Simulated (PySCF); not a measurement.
C4H9FSi, SMILES CC[SiH2]/C=C\F. Atoms are numbered in the order given.

```xyz
15

C     -3.1945     0.0786    -0.1287
C     -1.8716    -0.5024    -0.6190
Si    -0.3482     0.2324     0.2128
C      1.1914    -0.5760    -0.4896
C      2.4280    -0.2670    -0.1107
F      2.6726     0.6591     0.8157
H     -3.2487     1.1650    -0.3031
H     -4.0565    -0.3781    -0.6399
H     -3.3318    -0.0836     0.9523
H     -1.7629    -0.3543    -1.7079
H     -1.8455    -1.5950    -0.4604
H     -0.4177     0.0118     1.6923
H     -0.3043     1.7116    -0.0165
H      1.1127    -1.3520    -1.2580
H      3.3551    -0.7102    -0.4912
```

The structure is a stationary point at PBE0-D3(BJ)/def2-SVP. The structure was generated by enumeration; whether it is a known compound was not checked. One conformer was computed; it need not be the lowest.

Method: PySCF with PBE/def2-TZVP.

ESP charges are fitted to the potential on shells at 1.4 to 2.0 van der Waals radii. Atomic charges (e):

```tsv
atom	Mulliken	IAO	Löwdin	meta-Löwdin	ESP fit
C1	-0.35	-0.42	-0.34	-0.34	-0.44
C2	-0.29	-0.54	-0.42	-0.43	-0.03
Si3	0.22	0.73	0.29	0.58	0.43
C4	-0.27	-0.50	-0.31	-0.42	-0.48
C5	0.07	0.16	-0.32	0.18	0.11
F6	-0.15	-0.24	0.20	-0.23	-0.12
H7	0.12	0.14	0.12	0.11	0.11
H8	0.12	0.14	0.12	0.12	0.12
H9	0.12	0.14	0.12	0.11	0.11
H10	0.11	0.15	0.14	0.12	0.05
H11	0.11	0.15	0.14	0.12	0.05
H12	-0.03	-0.12	-0.02	-0.09	-0.10
H13	-0.03	-0.12	-0.02	-0.09	-0.10
H14	0.12	0.17	0.15	0.14	0.17
H15	0.11	0.15	0.12	0.12	0.12
```

Computed Mayer and Wiberg (Löwdin basis) orders of the bonds:
```csv
bond,Mayer,Wiberg
C1–C2,1.01,1.33
C2–Si3,1.02,1.14
Si3–C4,0.96,1.10
C4–C5,1.86,2.14
C5–F6,1.10,1.79
C1–H7,0.97,0.90
C1–H8,0.96,0.90
C1–H9,0.97,0.90
C2–H10,0.93,0.84
C2–H11,0.93,0.84
Si3–H12,0.94,0.91
Si3–H13,0.94,0.91
C4–H14,0.91,0.82
C5–H15,0.98,0.87
```
